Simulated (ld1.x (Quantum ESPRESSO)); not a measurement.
## Pseudopotential generation for chromium: PAW, PBE, scalar-relativistic.

Cr, PAW, made with ld1.x (Quantum ESPRESSO) 7.5 (PBE, scalar-relativistic). Core [Ne] 3s2, reference 3p6 3d5 4s1 4p0. Waves: 4s (bound): rcut 3.05, rcutus 3.25 bohr; 4s channel at 2.3 Ry: rcut 3.05, rcutus 3.25 bohr; 3p (bound): rcut 1.35, rcutus 1.60 bohr; 4p (bound, empty): rcut 1.35, rcutus 1.60 bohr; 3d (bound): rcut 2.25, rcutus 2.40 bohr; 3d channel at 2.5 Ry: rcut 2.25, rcutus 2.40 bohr. Local part: all-electron potential smoothed inside 1.50 bohr (lloc = -1). Core correction: Bessel-smoothed model core inside 1.40 bohr. Augmentation charge: PSQ, inside the norm-conserving radii.

All-electron outer shells of the reference configuration (PBE, scalar-relativistic, ld1.x):

| shell | level (eV) | outermost node (bohr) | outermost maximum (bohr) |
| --- | --- | --- | --- |
| 2p | -560.70 | – | 0.20 |
| 3s | -73.99 | 0.36 | 0.78 |
| 3p | -45.44 | 0.33 | 0.80 |
| 4s | -4.01 | 1.12 | 2.74 |
| 3d | -2.91 | – | 0.84 |
| 4p | -0.99 | 1.25 | 3.94 |

Is a potential produced?

No. ld1.x (Quantum ESPRESSO) 7.5 stopped with "new_paw_hamiltonian: negative rho": the spherical valence density built from the smooth waves and the augmentation charge turned negative at some radius.

Run time: the calculation behind this lasted 0.13 s of wall time on one thread (processor not recorded).
